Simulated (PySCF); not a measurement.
From one molecule to another.

First species: C2H9NO2Si2.
Geometry (GFN2-xTB, Å), atoms numbered from 1 in this order:
```
atom  x, y, z in Å
C1     2.4342   -0.2459   -0.0426
C2     1.6958   -0.6492    0.9766
O3     0.3621   -0.7753    0.9995
Si4   -0.7900   -0.3504   -0.0983
N5    -2.1539   -0.9261    0.7963
O6    -0.7043   -1.1995   -1.4886
Si7   -0.6416    1.8232   -0.8212
H8     1.9946    0.0259   -0.9857
H9     3.5023   -0.1837    0.0453
H10    2.1398   -0.9323    1.9257
H11   -3.0636   -0.8032    0.3851
H12   -2.1947   -0.7188    1.7800
H13   -0.7529   -2.1539   -1.4809
H14    0.0875    2.6765    0.1299
H15    0.0450    1.9839   -2.1085
H16   -1.9677    2.4378   -0.9826
```

Second species: C₄H₆ClNO.
SMILES: `C=C(CCl)C(N)=O`

Levels: PBE0/def2-SVPD for dipole moment, HOMO energy, LUMO energy, HOMO–LUMO gap, static isotropic polarisability and electronic spatial extent ⟨r²⟩ about the centre of nuclear charge; TDDFT PBE0/def2-SVPD for lowest singlet excitation; TDA PBE0/def2-SVPD for lowest triplet excitation (Tamm–Dancoff); GFN2-xTB for rotational constant A and rotational constant C. Geometries: GFN2-xTB. Each species is one conformer at its optimised geometry, gas phase, non-relativistic unless stated. Electronic properties by PySCF.

Dipoles, sizes and rotational constants follow the conformer. The torsions of the flexible species, by atom-mapped SMILES:
- `[CH2:1]=[CH:2][O:3][Si@:4]([NH2:5])([OH:6])[SiH3:7]`: C1–C2–O3–Si4 -7°, C2–O3–Si4–N5 179°, H–N5–Si4–O3 179°, H–N5–Si4–O3 44°, H–O6–Si4–O3 57°
- `[CH2:1]=[C:2]([CH2:3][Cl:4])[C:5]([NH2:6])=[O:7]`: C1–C2–C3–Cl4 100°, C1–C2–C5–N6 -41°, H–N6–C5–C2 -178°, H–N6–C5–C2 -10°

Q: Which of the two has the higher S1 energy, and by how much?

A: The first: 5.97 eV against 4.83 eV, a difference of 1.14 eV.

Q: Which of the two has the higher HOMO energy, and by how much?

A: The first: -6.98 eV against -7.76 eV, a difference of 0.78 eV.

Q: Which of the two has the higher T1 energy, and by how much?

A: The first: 4.35 eV against 3.96 eV, a difference of 0.39 eV.

Q: Which of the two has the higher LUMO energy, and by how much?

A: The first: -0.04 eV against -1.35 eV, a difference of 1.31 eV.

Q: Which of the two has the higher HOMO–LUMO gap, and by how much?

A: The first: 6.94 eV against 6.41 eV, a difference of 0.53 eV.

Q: Which has the higher dipole moment?

A: The second: 3.76 D against 1.35 D, a difference of 2.41 D.

Q: Which has the higher rotational constant A?

A: The second: 3.179 GHz against 1.933 GHz, a difference of 1.246 GHz.

Q: Which has the higher static isotropic polarisability?

A: The first: 93.4 au against 74.0 au, a difference of 19.4 au.

On the first: The vertical singlet–triplet gap S1 − T1 is 1.62 eV (TDDFT singlet less Tamm–Dancoff triplet). A dipole of 1.35 D is allowed in C1, and pure rotational transitions are dipole-allowed.

On the second: S1 lies 1.58 eV below the HOMO–LUMO gap; its leading configuration is HOMO→LUMO, weight 0.86. No computed singlet falls in the visible range (750 to 380 nm, 1.65 to 3.26 eV); S1 lies 1.57 eV above its blue end.

Of two timed runs behind this (TDDFT PBE0/def2-SVPD; inputs of 13 to 16 atoms), the shorter took 41 s of wall time and the longer 51 s, on one thread of Arm Neoverse V1 or Intel Xeon at 2.7 GHz. The hosts were shared with other jobs, which can slow a run.
